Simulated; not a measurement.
**Ligand exchange: SiH3Br + C2H2BrF → SiH4 + C2HBr2F**

Species: SiH3Br `[SiH3]Br`, singlet; C2H2BrF `C=C(F)Br`, singlet; SiH4 (silane) `[SiH4]`, singlet; C2HBr2F `F/C(Br)=C/Br`, singlet. The partners trade Br for H: Si–Br and C–H bonds give way to Si–H and C–Br.

Shapes, held fixed at every level: PBE0-D4/def2-TZVP. Programs: an electronic-structure code. Electronic energies: no zero-point or thermal term.

Task: Estimate ΔE of this reaction.

Result: The highest level, CCSD(T)/def2-TZVPP, gives ΔE = +153.3 kJ/mol; the levels span +148.0 to +179.4. The column of differences is taken from that level and isn't an error. No measured value is set beside it here. Relativity is left out for Br unless named. Correlated rows may include outer-core shells of Br, which these sets cover unevenly. Core time is wall time times threads, on shared x86 and Arm servers, and rough.

```tsv
level	kind	ΔE (kJ/mol)	less CCSD(T)/def2-TZVPP	core time (sum over the molecules)
HF/def2-TZVPP	Hartree–Fock	+179.4	+26.1	–
PBE-D4/def2-TZVPP	GGA	+148.0	-5.3	18 s
B3LYP-D4/def2-TZVPP	global hybrid	+154.1	+0.8	32 s
wB97M-V/def2-TZVPP	range-separated hybrid	+159.7	+6.4	88 s
wB97X-V/def2-TZVPP	range-separated hybrid	+157.0	+3.7	61 s
B2PLYP/def2-TZVPP	double hybrid	+158.0	+4.7	49 s
CCSD(T)/def2-TZVPP	coupled cluster or CI	+153.3	0.0	8.5 min
```

Time and hardware: 26 timed runs behind this (inputs of 5 to 6 atoms) needed 0.6 s to 2.6 min of wall time each (median 4.1 s), on 2 to 4 threads of Arm Neoverse V1 or Arm Neoverse V2 (where recorded), plus one NVIDIA H100 GPU for one of the runs. Some hosts and some GPUs were shared with other jobs. The program was a development build.
